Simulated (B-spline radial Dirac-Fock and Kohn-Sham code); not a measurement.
## The Mt atom: differential elastic cross section for electrons at 300 eV

Calculated with a radial finite-basis atomic code, using relativistic (Dirac) partial waves in the static field of the Dirac-Fock atom with Furness-McCarthy exchange, without polarisation or absorption potentials.

Input file task.json (cfg lists n, l and occupation; rrms is the nuclear radius in fm):

```json
{"items": [{
  "Z": 109,
  "q": 0,
  "cfg": [[1, 0, 2], [2, 0, 2], [2, 1, 6], [3, 0, 2], [3, 1, 6], [3, 2, 10], [4, 0, 2], [4, 1, 6], [4, 2, 10], [4, 3, 14], [5, 0, 2], [5, 1, 6], [5, 2, 10], [5, 3, 14], [6, 0, 2], [6, 1, 6], [6, 2, 7], [7, 0, 2]],
  "A": 277,
  "rrms": 6.0196,
  "do": "elastic",
  "energies": [[300, 0]],
  "theta": [0, 1, 2, 3, 5, 7, 10, 15, 20, 25, 30, 40, 50, 60, 70, 80, 90, 100, 110, 120, 130, 140, 150, 160, 170, 180]
}]}
```

Launch: `python xray2_run.py task.json out`

```csv
θ (°),dσ/dΩ (Å²/sr),Sherman function
0,29.2,0.000
1,28.9,0.000
2,28.0,0.000
3,26.5,0.000
5,22.3,0.000
7,17.2,0.000
10,10.1,-0.001
15,2.64,-0.015
20,0.319,-0.151
25,0.208,-0.130
30,0.497,0.020
40,0.401,0.140
50,0.0301,0.693
60,0.0773,-0.531
70,0.166,-0.363
80,0.0956,-0.304
90,0.0640,0.209
100,0.0749,0.411
110,0.0272,0.594
120,0.0246,-0.461
130,0.121,-0.225
140,0.129,-0.169
150,0.0188,-0.270
160,0.0856,0.086
170,0.420,0.019
180,0.628,0.000
```

Problem. What integrated cross sections go with this distribution?

Solution. The total elastic cross section is 4.03 Å², the first transport cross section 1.21 Å² and the second, weighted with (3/2) sin²θ, 1.31 Å². The mean deflection is ⟨1 − cos θ⟩ = 0.299, and 12 % of the collisions scatter beyond 90°.

On this grid of angles the cross section has minima near 25°, 50°, 90°, 120°, 150°, from interference among the few low partial waves with large phase shifts.

Phase shifts modulo π (rad) for κ = −1 to −5: -0.639, -0.192, 0.357, 0.548, 0.250.
